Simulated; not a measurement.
Reactions of FH5SSi2 (`F[SiH2]S[SiH3]`).

Gas-phase electronic energies from the program, PBE0-D4/def2-TZVP geometries. CCSD(T)/CBS adds triple-zeta CCSD(T) − MP2 to the extrapolated MP2 energy (def2 sets, frozen cores). This one scheme is used for every species. DFT in def2-TZVPP. B3LYP here is the variant with VWN-RPA as its local correlation; programs differ in this. For Se outer-core shells are correlated without core-valence functions, which leaves a few kJ/mol of doubt a bond. Scalar relativity is left out up to krypton. One conformer a species, not always the lowest.

| reaction | B3LYP-D4 (kJ/mol) | PBE0-D4 (kJ/mol) | CCSD(T)/CBS(def2) (kJ/mol) |
| --- | --- | --- | --- |
| `F[SiH2]S[SiH3]` + `[SiH3]S` → `[SiH3]S[SiH2]S[SiH3]` + H–F | 63 | 49 | 58 |
| `F[SiH2]S[SiH3]` + `BO` → `BO[SiH2]F` + `[SiH3]S` | -31 | -19 | -31 |
| `F[SiH2]S[SiH3]` + CH₃OH → `CO[SiH2]S[SiH3]` + H–F | 35 | 33 | 32 |
| `F[SiH2]S[SiH3]` + `OC[SeH]` → `F[SiH2]OC[SeH]` + `[SiH3]S` | -42 | -29 | -40 |
| `F[SiH2]S[SiH3]` + H₂S → `[SiH3]S[SiH2]S` + H–F | 80 | 65 | 74 |
| `F[SiH2]S[SiH3]` + `C=C[SiH3]` → `C=C[SiH2][SiH2]F` + `[SiH3]S` | 76 | 73 | 81 |

Largest T1 diagnostic: 0.014, for `BO`.

Wall times of runs on species here: PBE0-D4/def2-TZVP vibrational analysis (12 runs), 1.2 s to 8.5 min each. They ran on 2 to 4 threads of various Arm Neoverse and Intel Xeon processors (where recorded). Some shared hosts; development build.
